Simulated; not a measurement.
Isolated molecules relaxed with PBE0-D4/def2-TZVP; ΔE leaves out vibrations. CCSD(T)/CBS adds triple-zeta CCSD(T) − MP2 to the extrapolated MP2 energy (def2 sets, frozen cores). This one scheme is used for every species. Functionals use def2-TZVPP. B3LYP here is the variant with VWN-RPA as its local correlation; programs differ in this. For Ga outer-core shells are correlated without core-valence functions, which leaves a few kJ/mol of doubt a bond. Scalar relativity is left out up to krypton. Each species was taken in one conformer, which may not be the lowest.

`C[SiH](N)CS` + `[GaH3]` → `C[SiH](N)[GaH2]` + CH₃SH  (formal exchange of groups at the Si–C bond)

| level | ΔE (eV) |
| --- | --- |
| PBE0-D4 | -0.06 |
| ωB97M-V | 0.05 |
| PBE0 | -0.10 |
| B3LYP | -0.11 |
| CCSD/def2-TZVPP | -0.02 |
| SCS-MP2/def2-QZVPP | 0.02 |
| MP2/CBS(def2) | 0.04 |
| CCSD/CBS(def2) | -0.04 |

(1) What does CCSD(T)/CBS give? (Estimate.)

Largest T1 diagnostic among the species: 0.013.

Results:

(1) The program gave: -0.02 eV. The listed levels differ from it by -0.04, 0.07, -0.08, -0.09, 0.00, 0.04, 0.06, -0.02 eV.

From PBE to PBE0 (25 % exact exchange), in def2-TZVPP and without D4, ΔE moves by +0.04 eV. The D4 term adds +0.08 eV with B3LYP and +0.04 eV with PBE0; it sums over pairs of atoms, weighted by their polarisabilities, and B3LYP, whose exchange is more repulsive, gets the larger term. In def2-TZVPP, CCSD(T) changes the Hartree–Fock value by +0.04 eV (the triples alone add +0.02 eV) and MP2 changes it by +0.10 eV.

CCSD(T)/CBS has its own doubt, a few kJ/mol and more with outer-core shells, so smaller differences from it don't rank the levels.

Wall times of runs on species here (4 to 14 atoms): PBE0-D4/def2-TZVPP single point (4 runs), 0.35 to 4.2 s each; wB97M-V/def2-TZVPP single point (4 runs), 1.1 to 16 s each; CCSD(T)/def2-QZVPP single point (2 runs), 14 to 29 s each; CCSD(T)/def2-TZVPP single point (4 runs), 1.4 s to 3.9 min each. They ran on 2 to 4 threads of Arm Neoverse V1 or Intel Xeon 6975P-C (where recorded). Some hosts were shared with other jobs. The program was a development build.
